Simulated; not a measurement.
The numbers below are computed, except where a source is named.
The mean radii <r> (bohr) of the occupied orbitals of an atom or ion are listed with their occupations. Level of theory: Dirac Kohn-Sham, PBE, spin-unpolarised, spherical densities, finite nucleus; Fermi nuclear charge, rms radius of each element as measured or else 0.836 A^(1/3) + 0.57 fm (a radial shooting solver on a logarithmic mesh with Libxc functionals).

orbital  occ.      <r>
1s1/2       2  0.01522
2s1/2       1  0.06092

Name the element and its charge. Open shells, if any, fill j = l - 1/2 first.

Answer. Z = 85, astatine, charge +82: At82+ in [He] 2s1. The 1s radius gives Z: for a bare nucleus <r> = (2 gamma + 1)/(2Z) with gamma = sqrt(1 - (Z/c)^2), 0.01511 bohr for Z = 85, and screening makes it slightly larger (0.01522 here). The occupations add up to 3, and the charge is Z minus that.

The run behind this needed 0.02 s on one thread (processor not recorded).
